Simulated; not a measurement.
Reactions of CH$_{4}$BrFSi (`C[SiH](F)Br`).

Gas-phase electronic energies from the program, PBE0-D4/def2-TZVP geometries. CCSD(T)/CBS adds triple-zeta CCSD(T) − MP2 to the extrapolated MP2 energy (def2 sets, frozen cores). This one scheme is used for every species. Elements past krypton have def2 core potentials. For Br, Ge, Sn outer-core shells are correlated without core-valence functions, which leaves a few kJ/mol of doubt a bond. Scalar relativity is left out up to krypton. Each species was taken in one conformer, which may not be the lowest. Close contacts that the SMILES don't draw, and that count in the energies: Br···B 2.66 Å in `B[SiH](F)Br`.

| reaction | HF/CBS(def2) (eV) |
| --- | --- |
| `C[SiH](F)Br` + `N[SiH2]S[SiH](N)F` → `N[SiH2][SiH](F)Br` + `CS[SiH](N)F` | 1.55 |
| `C[SiH](F)Br` + `B[N](C)[GeH3]` → `B[SiH](F)Br` + `C[N](C)[GeH3]` | 2.88 |
| `C[SiH](F)Br` + `N#C[Si](N)(N)Cl` → `C[SiH](F)C#N` + `N[Si](N)(Cl)Br` | 0.09 |
| `C[SiH](F)Br` + `F[SiH2][SiH2]F` → `F[SiH2][SiH](F)Br` + `C[SiH2]F` | 0.05 |
| `C[SiH](F)Br` + `O=C=[N][SnH2][Cl]` → `C[Si](F)(Cl)Br` + `O=C=[N][SnH3]` | 0.02 |
| `C[SiH](F)Br` + HCl → `C[SiH](F)Cl` + HBr | -0.09 |
| `C[SiH](F)Br` + `COCCOC=O` → `O=CO[SiH](F)Br` + `CCCOC` | -1.30 |
| `C[SiH](F)Br` + `C=C(O)B[SiH3]` → `C[SiH](F)B[SiH3]` + `C=C(O)Br` | 2.27 |
| `C[SiH](F)Br` + H₂S → `C[SiH](F)S` + HBr | 0.47 |
| `C[SiH](F)Br` + `CC(F)CF` → `C[SiH2]Br` + `FCC(F)CF` | 2.42 |

Task: Give the CCSD(T)/CBS values in the same order. (Best estimate.)

Result: Computed: 1.59, 2.76, 0.07, 0.04, -0.08, -0.04, -1.17, 2.23, 0.40, 2.48 eV.

Largest T1 diagnostic: 0.016, for `O=C=[N][SnH3]`.

Wall-clock times of runs on species here (2 to 15 atoms): PBE0-D4/def2-TZVP relaxation (30 runs), 0.6 to 91 s each on 2 to 4 threads, plus one NVIDIA H100 GPU for 3 of the runs; PBE0-D4/def2-TZVP vibrational analysis (23 runs), 1.5 s to 3.6 min each on 2 to 4 threads, plus one NVIDIA H100 GPU for one of the runs. They ran on various AMD EPYC, Arm Neoverse and Intel Xeon processors (where recorded). Some hosts and some GPUs were shared, so the times are rough. The program was a development build.
